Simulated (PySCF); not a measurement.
**`C(=C=CC)(C)SC`, C$_{6}$H$_{10}$S**

Cartesian coordinates in Å; atom numbers follow the order of the lines, from 1:
```xyz
17

C     2.7834    0.7984    0.5272
C     1.7758    0.1768   -0.3946
C     0.6286   -0.3428   -0.0240
C    -0.5161   -0.8565    0.3663
C    -0.7002   -2.2970    0.7559
S    -2.0176    0.0850    0.4822
C    -1.4612    1.7195   -0.0177
H     3.7581    0.2898    0.4452
H     2.4535    0.7507    1.5741
H     2.9542    1.8556    0.2639
H     2.0357    0.1588   -1.4637
H     0.2469   -2.8449    0.6684
H    -1.4494   -2.7809    0.1089
H    -1.0596   -2.3743    1.7945
H    -1.0643    1.7052   -1.0428
H    -0.6885    2.0995    0.6664
H    -2.3417    2.3748    0.0249
```

Computed, not measured: TDDFT CAM-B3LYP/aug-cc-pVDZ circular dichroism and optical rotation, one conformer, gas phase (PySCF). Geometry: PBE0-D3(BJ)/def2-SVP.

No stereocentre is labelled: unless the shape is locked (an allene, a helicene, a hindered biaryl), the mirror image is equally populated and a measured rotation or CD is zero.

Problem. What is the specific rotation at 633, 589.3, 546, 436, 405, 365, 355 nm?

Solution. [α] in deg dm⁻¹ (g/mL)⁻¹:
```csv
λ (nm),origin-invariant length gauge,modified velocity gauge,length gauge (centre of mass),isotropic polarisability (au)
633,+249.2,+251.1,+247.4,106.6
589.3,+294.8,+297.0,+292.6,107.2
546,+354.3,+356.9,+351.7,108.0
436,+636.1,+640.1,+631.2,111.5
405,+786.3,+790.8,+780.2,113.1
365,+1089.7,+1094.7,+1080.9,116.2
355,+1197.5,+1202.5,+1187.8,117.2
```

Problem. And for the mirror image at 589.3 nm?

Solution. -294.8 deg dm⁻¹ (g/mL)⁻¹ (origin-invariant length gauge): the same size and the opposite sign.

Problem. What is the molar rotation [Φ] = [α]·M/100 of the geometry above at 589.3 nm?

Solution. With M = 114.21 g/mol, +336.6 deg cm² dmol⁻¹ (origin-invariant length gauge).

The first excitation lies at 4.60 eV (269 nm) with R = -0.7 × 10⁻⁴⁰ esu² cm² (velocity form).

The PySCF run behind this (17 atoms in its input) took 95 s of wall time on one thread of Arm Neoverse V2, with a peak memory of 1.1 GiB. The host was shared with other jobs.
